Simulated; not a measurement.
Gas-phase electronic energies from the program, PBE0-D4/def2-TZVP geometries. CCSD(T)/CBS adds triple-zeta CCSD(T) − MP2 to the extrapolated MP2 energy (def2 sets, frozen cores). DFT in def2-TZVPP. For Se outer-core shells are correlated without core-valence functions, which leaves a few kJ/mol of doubt a bond. Scalar relativity is left out up to krypton. One conformer a species, not always the lowest.

Reaction (substitution at a C–C bond): `CC(C)CF` + `O[SiH2][SeH]` → `CO[SiH2][SeH]` + `CCCF`

`CC(C)CF`:

Cartesian coordinates in Å:
```
C -0.625 -0.096 1.310
C 0.243 0.308 0.126
C -0.594 0.838 -1.029
C 1.131 -0.834 -0.318
F 0.371 -1.907 -0.758
H -1.300 -0.910 1.032
H -1.235 0.744 1.650
H -0.019 -0.436 2.153
H 0.931 1.100 0.452
H -1.266 0.063 -1.405
H 0.035 1.169 -1.860
H -1.204 1.686 -0.710
H 1.777 -0.531 -1.149
H 1.754 -1.194 0.507
```

`O[SiH2][SeH]`:

```xyz
7

O    -0.402    0.725   -1.405
Si   -0.263   -0.439   -0.256
Se    1.611   -0.228    1.028
H    -0.244    1.633   -1.141
H    -1.419   -0.437    0.675
H    -0.160   -1.712   -0.999
H     0.877    0.458    2.099
```

`CO[SiH2][SeH]`:

```xyz
10

C    -1.035    1.333   -0.191
O    -0.288    0.229   -0.652
Si    0.315   -0.909    0.362
Se    1.710   -2.285   -0.768
H    -2.023    1.024    0.167
H    -0.519    1.861    0.620
H    -1.169    2.024   -1.024
H     1.019   -0.234    1.484
H    -0.753   -1.795    0.895
H     2.744   -1.248   -0.893
```

`CCCF`:

Z-matrix (Å, degrees):
```
C
C 1 1.519
H 1 1.091 2 110.8
H 1 1.092 2 111.2 3 -120.1
H 1 1.094 2 111.1 3 119.8
C 2 1.507 1 113.2 3 -59.2
H 2 1.095 1 110.4 3 62.7
H 2 1.096 1 110.4 3 -179.7
F 6 1.387 2 110.4 1 62.4
H 6 1.096 2 111.3 1 -56.6
H 6 1.094 2 111.5 1 -178.4
```

| level | ΔE (eV) |
| --- | --- |
| BLYP-D4 | 0.55 |
| r2SCAN-D4 | 0.64 |
| B97M-V | 0.61 |
| PBE | 0.60 |
| PBE0 | 0.62 |
| r2SCANh | 0.64 |
| MP2/def2-TZVPP | 0.72 |
| SCS-MP2/def2-QZVPP | 0.66 |

(1) What does CCSD(T)/CBS give? (Estimate.)

Largest T1 diagnostic among the species: 0.010.

## Answers

(1) The program gave: +0.67 eV. The listed levels differ from it by -0.12, -0.03, -0.06, -0.07, -0.05, -0.03, 0.05, -0.01 eV.

In def2-TZVPP, CCSD(T) changes the Hartree–Fock value by +0.17 eV (the triples alone add +0.02 eV) and MP2 changes it by +0.23 eV. Leaving LDA and LC-ωPBE aside and taking each functional with its dispersion term where it has one, the values, not all of them listed here, spread over 0.12 eV, from BLYP-D4 to PBE-QIDH. LDA lies +0.09 eV from PBE without D4.

CCSD(T)/CBS has its own doubt, a few kJ/mol and more with outer-core shells, so smaller differences from it don't rank the levels.

Wall-clock times of runs on species here (7 to 14 atoms): BLYP-D4/def2-TZVPP single point (4 runs), 1.3 to 2.4 s each; PBE0-D4/def2-TZVPP single point (4 runs), 1.7 to 3.1 s each; r2SCAN-D4/def2-TZVPP single point (4 runs), 2.6 to 5.5 s each; MP2/def2-QZVPP single point (4 runs), 13 to 33 s each; PBE0-D4/def2-TZVP relaxation (4 runs), 10 to 23 s each; PBE0-D4/def2-TZVP vibrational analysis (4 runs), 71 s to 3.3 min each. They ran on 2 to 4 threads of Arm Neoverse V1 or Intel Xeon Platinum 8175M. The hosts were shared, and the program was a development build.
